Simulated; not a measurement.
The geometry has C3v symmetry (within 0.05 Å) and had no frequency check at the DFT level, so a distortion to lower symmetry isn't ruled out.

**SeSi28H36 (central Si replaced) (charge 0, multiplicity 1)**

The numbers are results of an electronic-structure code with CAM-B3LYP-D3(BJ)/def2-SVP // PBE-D3(BJ)/def2-SVP, not measurements.

The HOMO is -4.92 eV and the dipole moment is 4.99 D. The LUMO is -1.35 eV and the HOMO–LUMO gap comes out as 3.57 eV. The total energy comes out as -10526.7415 Ha and the cost is roughly 25 core-minutes.

Bonded distances (Å): Se1–Si2 2.472, Se1–Si4 2.471, Se1–Si5 2.472, Si2–Si6 2.354, Si2–Si8 2.354, Si2–Si11 2.343, Si3–Si7 2.318, Si3–Si9 2.318, Si3–Si12 2.318, Si4–Si10 2.354, Si4–Si14 2.343, Si4–Si15 2.354, Si5–Si13 2.354, Si5–Si16 2.343, Si5–Si17 2.354, Si6–Si18 2.367, Si6–Si20 2.353, Si6–H30 1.513, Si7–Si18 2.364, Si7–Si21 2.364, Si7–H31 1.516, Si8–Si19 2.366, Si8–Si22 2.353, Si8–H32 1.513, Si9–Si19 2.364, Si9–Si23 2.364, Si9–H33 1.516, Si10–Si20 2.353, Si10–Si21 2.366, Si10–H34 1.513, Si11–Si24 2.358, Si11–Si25 2.358, Si11–H35 1.513, Si12–Si26 2.364, Si12–Si27 2.364, Si12–H36 1.516, Si13–Si22 2.353, Si13–Si23 2.366, Si13–H37 1.513, Si14–Si24 2.358, Si14–Si28 2.358, Si14–H38 1.513, Si15–Si26 2.366, Si15–Si29 2.353, Si15–H39 1.513, Si16–Si25 2.358, Si16–Si28 2.358, Si16–H40 1.513, Si17–Si27 2.366, Si17–Si29 2.353, Si17–H41 1.513, Si18–H42 1.513, Si18–H43 1.504, Si19–H44 1.504, Si19–H45 1.513, Si20–H46 1.510, Si20–H47 1.504, Si21–H48 1.513, Si21–H49 1.504, Si22–H50 1.510, Si22–H51 1.504, Si23–H52 1.513, Si23–H53 1.504, Si24–H54 1.503, Si24–H55 1.511, Si25–H56 1.503, Si25–H57 1.511, Si26–H58 1.504, Si26–H59 1.513, Si27–H60 1.504, Si27–H61 1.513, Si28–H62 1.511, Si28–H63 1.503, Si29–H64 1.504, Si29–H65 1.510. Bond angles (°): Si2–Se1–Si4 106.1, Si2–Se1–Si5 106.1, Si4–Se1–Si5 106.1, Se1–Si2–Si6 103.9, Se1–Si2–Si8 103.9, Se1–Si2–Si11 111.3, Si6–Si2–Si8 108.7, Si6–Si2–Si11 114.1, Si8–Si2–Si11 114.1, Si7–Si3–Si9 117.7, Si7–Si3–Si12 117.7, Si9–Si3–Si12 117.6, Se1–Si4–Si10 103.9, Se1–Si4–Si14 111.3, Se1–Si4–Si15 103.9, Si10–Si4–Si14 114.0, Si10–Si4–Si15 108.7, Si14–Si4–Si15 114.0, Se1–Si5–Si13 103.8, Se1–Si5–Si16 111.3, Se1–Si5–Si17 103.9, Si13–Si5–Si16 114.0, Si13–Si5–Si17 108.7, Si16–Si5–Si17 114.1, Si2–Si6–Si18 116.6, Si2–Si6–Si20 112.9, Si2–Si6–H30 105.0, Si18–Si6–Si20 104.1, Si18–Si6–H30 108.3, Si20–Si6–H30 109.9, Si3–Si7–Si18 114.1, Si3–Si7–Si21 114.1, Si3–Si7–H31 116.9, Si18–Si7–Si21 100.5, Si18–Si7–H31 104.7, Si21–Si7–H31 104.7, Si2–Si8–Si19 116.5, Si2–Si8–Si22 112.9, Si2–Si8–H32 105.0, Si19–Si8–Si22 104.2, Si19–Si8–H32 108.3, Si22–Si8–H32 109.9, Si3–Si9–Si19 114.2, Si3–Si9–Si23 114.2, Si3–Si9–H33 116.9, Si19–Si9–Si23 100.4, Si19–Si9–H33 104.7, Si23–Si9–H33 104.7, Si4–Si10–Si20 112.9, Si4–Si10–Si21 116.5, Si4–Si10–H34 105.0, Si20–Si10–Si21 104.1, Si20–Si10–H34 109.9, Si21–Si10–H34 108.3, Si2–Si11–Si24 112.9, Si2–Si11–Si25 112.9, Si2–Si11–H35 108.6, Si24–Si11–Si25 103.7, Si24–Si11–H35 109.3, Si25–Si11–H35 109.3, Si3–Si12–Si26 114.1, Si3–Si12–Si27 114.2, Si3–Si12–H36 116.9, Si26–Si12–Si27 100.5, Si26–Si12–H36 104.7, Si27–Si12–H36 104.7, Si5–Si13–Si22 112.9, Si5–Si13–Si23 116.6, Si5–Si13–H37 105.0, Si22–Si13–Si23 104.1, Si22–Si13–H37 109.9, Si23–Si13–H37 108.3, Si4–Si14–Si24 112.9, Si4–Si14–Si28 112.9, Si4–Si14–H38 108.6, Si24–Si14–Si28 103.7, Si24–Si14–H38 109.3, Si28–Si14–H38 109.3, Si4–Si15–Si26 116.6, Si4–Si15–Si29 112.9, Si4–Si15–H39 105.0, Si26–Si15–Si29 104.1, Si26–Si15–H39 108.3, Si29–Si15–H39 109.9, Si5–Si16–Si25 112.9, Si5–Si16–Si28 112.9, Si5–Si16–H40 108.6, Si25–Si16–Si28 103.7, Si25–Si16–H40 109.3, Si28–Si16–H40 109.3, Si5–Si17–Si27 116.5, Si5–Si17–Si29 112.9, Si5–Si17–H41 105.0, Si27–Si17–Si29 104.1, Si27–Si17–H41 108.3, Si29–Si17–H41 109.9, Si6–Si18–Si7 114.7, Si6–Si18–H42 103.8, Si6–Si18–H43 110.7, Si7–Si18–H42 106.4, Si7–Si18–H43 113.3, H42–Si18–H43 107.1, Si8–Si19–Si9 114.7, Si8–Si19–H44 110.7, Si8–Si19–H45 103.9, Si9–Si19–H44 113.3, Si9–Si19–H45 106.4, H44–Si19–H45 107.1, Si6–Si20–Si10 106.6, Si6–Si20–H46 107.8, Si6–Si20–H47 113.1, Si10–Si20–H46 107.8, Si10–Si20–H47 113.1, H46–Si20–H47 108.3, Si7–Si21–Si10 114.7, Si7–Si21–H48 106.4, Si7–Si21–H49 113.3, Si10–Si21–H48 103.9, Si10–Si21–H49 110.7, H48–Si21–H49 107.1, Si8–Si22–Si13 106.6, Si8–Si22–H50 107.8, Si8–Si22–H51 113.0, Si13–Si22–H50 107.8, Si13–Si22–H51 113.0, H50–Si22–H51 108.3, Si9–Si23–Si13 114.7, Si9–Si23–H52 106.4, Si9–Si23–H53 113.3, Si13–Si23–H52 103.8, Si13–Si23–H53 110.7, H52–Si23–H53 107.1, Si11–Si24–Si14 109.5, Si11–Si24–H54 112.6, Si11–Si24–H55 106.9, Si14–Si24–H54 112.6, Si14–Si24–H55 106.9, H54–Si24–H55 108.1, Si11–Si25–Si16 109.5, Si11–Si25–H56 112.6, Si11–Si25–H57 106.9, Si16–Si25–H56 112.6, Si16–Si25–H57 106.9, H56–Si25–H57 108.1, Si12–Si26–Si15 114.7, Si12–Si26–H58 113.3, Si12–Si26–H59 106.4, Si15–Si26–H58 110.7, Si15–Si26–H59 103.9, H58–Si26–H59 107.1, Si12–Si27–Si17 114.8, Si12–Si27–H60 113.3, Si12–Si27–H61 106.4, Si17–Si27–H60 110.7, Si17–Si27–H61 103.9, H60–Si27–H61 107.1, Si14–Si28–Si16 109.5, Si14–Si28–H62 106.9, Si14–Si28–H63 112.6, Si16–Si28–H62 106.9, Si16–Si28–H63 112.6, H62–Si28–H63 108.1, Si15–Si29–Si17 106.6, Si15–Si29–H64 113.0, Si15–Si29–H65 107.8, Si17–Si29–H64 113.1, Si17–Si29–H65 107.8, H64–Si29–H65 108.3.
Charge 0, spin multiplicity 1.
